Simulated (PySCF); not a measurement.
Unrelated species, one level of theory. Computed with PySCF 2.14.0, density-fitted response routines, TDDFT PBE0/def2-SVPD, vertical, gas phase, core orbitals frozen in the response. Geometries: GFN2-xTB; one conformer of each isolated species. Triplets are in the Tamm–Dancoff approximation.

Question: Rank by computed lowest singlet excitation energy, lowest first.
A. `C[SiH2]CO[C@@H]1C[SiH2]1`
B. `C=NCC`
C. `C=CC[SiH2]CO[SiH3]`
D. `C[C@@H]1C[C@H]1[SiH2]O[SiH3]`
E. `[SiH3]O[SiH2]C1CCC1`
F. `C(=C(F)C/C=C/F)(F)F`
G. `CC(C)=N`
H. `C=CCN`

Answer: B (4.90 eV), G (5.43 eV), A (5.63 eV), H (5.92 eV), F (6.16 eV), C (6.32 eV), E (6.58 eV), D (6.72 eV).

```json
{"SMILES": "C=NCC", "S1 (eV)": "4.90", "LUMO (eV)": "-0.26", "α (au)": "47.2", "T1 (eV)": "4.04", "f (S1)": "0.001", "first f ≥ 0.01 (nm)": "176", "S1 mainly": "H→L (99%)"}
{"SMILES": "CC(C)=N", "S1 (eV)": "5.43", "LUMO (eV)": "0.22", "α (au)": "45.8", "T1 (eV)": "4.60", "f (S1)": "0.002", "first f ≥ 0.01 (nm)": "185", "S1 mainly": "H→L (99%)"}
{"SMILES": "C[SiH2]CO[C@@H]1C[SiH2]1", "S1 (eV)": "5.63", "LUMO (eV)": "0.12", "α (au)": "109.5", "T1 (eV)": "4.41", "f (S1)": "0.129", "first f ≥ 0.01 (nm)": "220", "S1 mainly": "H→L (88%)"}
{"SMILES": "C=CCN", "S1 (eV)": "5.92", "LUMO (eV)": "0.22", "α (au)": "47.9", "T1 (eV)": "4.46", "f (S1)": "0.017", "first f ≥ 0.01 (nm)": "210", "S1 mainly": "H→L (95%)"}
{"SMILES": "F/C=C/CC(F)=C(F)F", "S1 (eV)": "6.16", "LUMO (eV)": "-0.27", "α (au)": "63.9", "T1 (eV)": "4.35", "f (S1)": "0.047", "first f ≥ 0.01 (nm)": "201", "S1 mainly": "H→L (75%)"}
{"SMILES": "C=CC[SiH2]CO[SiH3]", "S1 (eV)": "6.32", "LUMO (eV)": "-0.01", "α (au)": "105.2", "T1 (eV)": "4.26", "f (S1)": "0.035", "first f ≥ 0.01 (nm)": "196", "S1 mainly": "H→L (83%)"}
{"SMILES": "[SiH3]O[SiH2]C1CCC1", "S1 (eV)": "6.58", "LUMO (eV)": "0.05", "α (au)": "97.9", "T1 (eV)": "6.37", "f (S1)": "0.001", "first f ≥ 0.01 (nm)": "161", "S1 mainly": "H→L (95%)"}
{"SMILES": "C[C@@H]1C[C@H]1[SiH2]O[SiH3]", "S1 (eV)": "6.72", "LUMO (eV)": "0.03", "α (au)": "99.1", "T1 (eV)": "6.52", "f (S1)": "0.012", "first f ≥ 0.01 (nm)": "184", "S1 mainly": "H→L (93%)"}
```

H and L stand for HOMO and LUMO.

Mean S1 by what the SMILES shows (count): single bonds only 6.31 eV (3); a double or triple bond but no aromatic ring 5.74 eV (5).

- `C=NCC`: Löwdin shares by element: HOMO nitrogen 59%, carbon 25% or more, hydrogen 6% or more; LUMO carbon 38% or more, nitrogen 36%, hydrogen 16% or more.
- `CC(C)=N`: Löwdin shares by element: HOMO nitrogen 62%, carbon 20% or more, hydrogen 8% or more; LUMO carbon 47%, nitrogen 34% (atoms not listed hold the other 19%).
- `C[SiH2]CO[C@@H]1C[SiH2]1`: Löwdin shares by element: HOMO carbon 34% or more, silicon 25% or more, oxygen 24% (atoms not listed hold the other 17%); LUMO silicon 34% or more, hydrogen 20% or more, carbon 11% or more (atoms not listed hold the other 34%).
- `C=CCN`: Löwdin shares by element: HOMO nitrogen 58%, carbon 13% or more, hydrogen 12% or more (atoms not listed hold the other 17%); LUMO carbon 69%, hydrogen 6% or more (atoms not listed hold the other 25%).
- `F/C=C/CC(F)=C(F)F`: Löwdin shares by element: HOMO carbon 58% or more, fluorine 10% or more (atoms not listed hold the other 32%); LUMO carbon 68% or more (atoms not listed hold the other 32%).
- `C=CC[SiH2]CO[SiH3]`: Löwdin shares by element: HOMO carbon 75% or more, silicon 8% or more (atoms not listed hold the other 17%); LUMO carbon 28% or more, silicon 20% or more, hydrogen 7% or more (atoms not listed hold the other 46%).
- `[SiH3]O[SiH2]C1CCC1`: Löwdin shares by element: HOMO carbon 33% or more, silicon 15% or more, oxygen 13% (atoms not listed hold the other 38%); LUMO silicon 44%, oxygen 9%, hydrogen 9% or more (atoms not listed hold the other 38%).
- `C[C@@H]1C[C@H]1[SiH2]O[SiH3]`: Löwdin shares by element: HOMO carbon 55% or more, silicon 12% or more (atoms not listed hold the other 33%); LUMO silicon 43%, oxygen 9%, hydrogen 8% or more (atoms not listed hold the other 39%).

Time and hardware: 8 timed runs behind this (TDDFT PBE0/def2-SVPD; inputs of 11 to 19 atoms) took 8.5 s to 2.6 min of wall time each (median 51 s), on one thread of various Arm Neoverse and Intel Xeon processors (where recorded). Some hosts were shared with other jobs.
